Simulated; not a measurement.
`OC1C[SiH2][SiH2]1` + NH₃ → `NC1C[SiH2][SiH2]1` + H₂O  (substitution at a C–O bond)

Program: an electronic-structure code. Geometries: PBE0-D4/def2-TZVP. ΔE: electronic, gas phase. CCSD(T)/CBS is the MP2 limit (def2-TZVPP, def2-QZVPP) plus CCSD(T) − MP2 in def2-TZVPP, frozen cores. This one scheme is used for every species. Functionals use def2-TZVPP. B3LYP here is the variant with VWN-RPA as its local correlation; programs differ in this. Each species was taken in one conformer, which may not be the lowest.

`OC1C[SiH2][SiH2]1`:

Cartesian coordinates in Å:
```
O 0.947 0.981 -1.763
C 0.711 0.403 -0.494
C -0.490 1.071 0.190
Si -0.918 -0.306 1.434
Si 0.150 -1.436 -0.293
H 1.690 0.534 -2.174
H 1.588 0.541 0.161
H -0.293 2.083 0.550
H -1.315 1.124 -0.530
H -2.358 -0.482 1.751
H -0.146 -0.209 2.703
H -0.777 -1.833 -1.389
H 1.210 -2.472 -0.146
```

NH₃:

Cartesian coordinates in Å:
```
N -0.100 -0.134 -0.227
H 0.883 0.091 -0.325
H -0.589 0.737 -0.059
H -0.194 -0.694 0.611
```

`NC1C[SiH2][SiH2]1`:

```xyz
14

N    -1.848   -0.540   -0.890
C    -0.742    0.196   -0.322
C    -0.209   -0.198    1.089
Si    1.533    0.564    0.964
Si    0.934    0.185   -1.250
H    -1.605   -1.515   -1.018
H    -2.661   -0.509   -0.286
H    -1.031    1.255   -0.279
H    -0.860    0.105    1.913
H    -0.090   -1.287    1.140
H     1.565    1.996    1.368
H     2.632   -0.160    1.656
H     1.119    1.111   -2.399
H     1.262   -1.204   -1.687
```

H₂O:

```xyz
3

O    -0.354    0.058    0.150
H     0.492    0.212    0.575
H    -0.137   -0.270   -0.725
```

```tsv
level	ΔE (kcal/mol)	difference from CCSD(T)/CBS
PBE-D4	-3.6	1.1
B3LYP-D4	-3.5	1.2
ωB97X-V	-3.4	1.3
r2SCAN	-2.9	1.8
B3LYP	-2.5	2.2
HF/def2-TZVPP	-2.9	1.8
SCS-MP2/def2-TZVPP	-4.6	0.1
HF/def2-QZVPP	-2.9	1.8
HF/CBS(def2)	-2.9	1.8
CCSD/CBS(def2)	-4.6	0.1
CCSD(T)/CBS	-4.7	0
```

Largest T1 diagnostic among the species: 0.012.

The D4 term adds −1.0 kcal/mol with B3LYP and −0.5 kcal/mol with PBE0; it sums over pairs of atoms, weighted by their polarisabilities, and B3LYP, whose exchange is more repulsive, gets the larger term. In def2-TZVPP, CCSD(T) changes the Hartree–Fock value by −1.5 kcal/mol (the triples alone add −0.1 kcal/mol) and MP2 changes it by −2.5 kcal/mol.

CCSD(T)/CBS has its own doubt, a few kJ/mol and more with outer-core shells, so smaller differences from it don't rank the levels.

Wall-clock times of runs on species here (3 to 14 atoms): PBE-D4/def2-TZVPP single point (4 runs), 0.25 to 5 s each on 2 to 4 threads; B3LYP-D4/def2-TZVPP single point (4 runs), 0.25 to 11 s each on 2 to 4 threads; CCSD(T)/def2-QZVPP single point (2 runs), 1.4 to 10 s each on 2 threads; PBE0-D4/def2-TZVP vibrational analysis (3 runs), 0.8 s to 5.2 min each on 2 to 4 threads; PBE0-D4/def2-TZVP relaxation (4 runs), 0.8 to 43 s each on 2 to 4 threads; CCSD(T)/def2-TZVPP single point (4 runs), 0.3 s to 14 min each on 2 to 4 threads. They ran on AMD EPYC 7R13 or Arm Neoverse V1 (where recorded). Some hosts were shared with other jobs. The program was a development build.
